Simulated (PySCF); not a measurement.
## How does the HOMO energy change from PBE0/pcSseg-2 to B97-2/pcSseg-2?

Settings: PySCF, density fitting, no solvent, no relativity; the PBE0-D3(BJ)/def2-TZVP geometry of a molecule is the same in every run. Shieldings use GIAOs. PBE0: 25 % exact exchange; B97-2: 21 % exact exchange.

HOMO energy (eV):

```csv
molecule,PBE0/pcSseg-2,B97-2/pcSseg-2
Fc1cccs1,-6.84,?
C=C(Cl)C#N,-8.34,-8.09
OCc1ccc(F)cc1,-7.13,-6.88
O=Cc1ccoc1,-7.30,-7.05
COc1ccc(F)cc1,-6.43,-6.19
FCOc1ccccc1,-6.90,-6.65
Fc1ccsc1,-7.01,-6.76
CCCCl,-8.33,-8.07
FC(Cl)Cl,-9.21,-8.95
```

Task: Predict the missing value of `Fc1cccs1` from the other molecules.

Result: The functional change moves the other 8 molecules by +0.25 eV on average (standard deviation 0.01), which puts `Fc1cccs1` at -6.84 + 0.25 = -6.59 eV. A straight line through the pairs, y = 0.994x + 0.21, gives -6.59 eV. The run gave -6.58 eV: the mean change misses by 0.01, the line by 0.01 eV.

Task: Which of the two rules would one have trusted beforehand?

Result: Leaving out each listed molecule in turn and predicting it from the rest, the mean change misses by 0.005 eV on average and the line by 0.004; so the fitted line, and for `Fc1cccs1` it wasn't the closer one.

Task: How even is the effect, and which conclusions about the order would change?

Result: Among the 8 molecules with both values given it runs from +0.24 eV for `COc1ccc(F)cc1` to +0.26 eV for `CCCCl`; `Fc1cccs1` moves by +0.26 eV, inside this range. The change is of one sign for all of them. No pair among the 8 changes order.

The figures describe these molecules alone; neither level is taken as the truth.

Wall-clock times with 5 to 16 atoms in the input: B97-2/pcSseg-2 NMR shielding (9 runs), 8.2 s to 3.1 min each; PBE0/pcSseg-2 NMR shielding (9 runs), 9.8 s to 2.7 min each. They ran on 1 to 2 threads of various AMD EPYC, Arm Neoverse and Intel Xeon processors. The times give a sense of scale, and aren't a controlled comparison. The hosts were shared with other jobs.
